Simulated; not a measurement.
Reaction (ligand exchange at a B–N bond): `NB(O)O` + `O=C/C=C\O` → `O[B-]1(O)OC=CC=[O+]1` + NH₃

Computed with an electronic-structure code on PBE0-D4/def2-TZVP structures; ΔE is electronic, products minus reactants. CCSD(T)/CBS adds triple-zeta CCSD(T) − MP2 to the extrapolated MP2 energy (def2 sets, frozen cores). This one scheme is used for every species. Functionals use def2-TZVPP. B3LYP here is the variant with VWN-RPA as its local correlation; programs differ in this. Each species was taken in one conformer, which may not be the lowest.

`NB(O)O`:

Cartesian coordinates in Å:
```
N 0.115 -1.112 -0.314
B 0.073 0.261 0.008
O 1.070 1.072 -0.471
O -0.913 0.842 0.777
H -0.559 -1.791 -0.015
H 0.855 -1.487 -0.879
H 0.943 1.981 -0.193
H -1.585 0.234 1.087
```

`O=C/C=C\O`:

```xyz
9

O    -0.472    0.395   -1.649
C    -0.848   -0.424   -0.806
C    -0.270   -0.531    0.495
C     0.747    0.311    0.828
O     1.226    1.217    0.019
H    -1.671   -1.112   -1.062
H    -0.631   -1.264    1.203
H     1.231    0.284    1.801
H     0.688    1.125   -0.830
```

`O[B-]1(O)OC=CC=[O+]1`:

```xyz
13

O     1.910   -0.661   -0.134
B     0.864    0.133   -0.649
O     1.057    0.892   -1.813
O    -0.364   -0.751   -0.959
C    -1.307   -0.920   -0.131
C    -1.438   -0.214    1.052
C    -0.521    0.796    1.288
O     0.469    1.044    0.538
H     2.393   -1.098   -0.837
H     1.894    1.358   -1.791
H    -2.054   -1.660   -0.423
H    -2.269   -0.384    1.718
H    -0.635    1.463    2.143
```

NH₃:

Z-matrix (Å, degrees):
```
N
H 1 1.013
H 1 1.013 2 107.1
H 1 1.013 2 107.1 3 -114.5
```

Task: Is it downhill or uphill in electronic energy at CCSD(T)/CBS, and by how much? (An estimate is asked.)

Result: the program gave: Nearly level: ΔE = 0.0 kJ/mol.

Task: What do these levels give: PBE-D4, B3LYP-D4, ωB97X-V, B2PLYP, PBE0, HF/def2-TZVPP, MP2/def2-TZVPP, SCS-MP2/def2-TZVPP, CCSD/def2-TZVPP, CCSD(T)/def2-TZVPP, HF/CBS(def2), MP2/CBS(def2)? (Best estimate.)

Result: Computed: PBE-D4 7.4, B3LYP-D4 4.9, ωB97X-V -1.8, B2PLYP 7.2, PBE0 8.0, HF/def2-TZVPP 5.2, MP2/def2-TZVPP -1.9, SCS-MP2/def2-TZVPP 0.7, CCSD/def2-TZVPP -2.1, CCSD(T)/def2-TZVPP -3.9, HF/CBS(def2) 6.3, MP2/CBS(def2) 2.0 kJ/mol.

Largest T1 diagnostic among the species: 0.018.

In def2-TZVPP, CCSD(T) changes the Hartree–Fock value by −9.2 kJ/mol (the triples alone add −1.9 kJ/mol) and MP2 changes it by −7.1 kJ/mol. From PBE to PBE0 (25 % exact exchange), in def2-TZVPP and without D4, ΔE moves by −6.1 kJ/mol.

Wall times of runs on species here (4 to 13 atoms): PBE0-D4/def2-TZVPP single point (4 runs), 0.46 to 6.5 s each on 2 threads, plus one NVIDIA H100 GPU for one of the runs; B3LYP-D4/def2-TZVPP single point (4 runs), 0.83 to 10 s each on 2 threads, plus one NVIDIA H100 GPU for one of the runs; CCSD(T)/def2-TZVPP single point (4 runs), 1.6 to 42 s each on 2 threads, plus one NVIDIA H100 GPU for 2 of the runs; PBE0-D4/def2-TZVP vibrational analysis (3 runs), 7.5 s to 2.7 min each on 2 threads. The processor was AMD EPYC 7R13 (where recorded). Some hosts and some GPUs were shared, and the program was a development build.
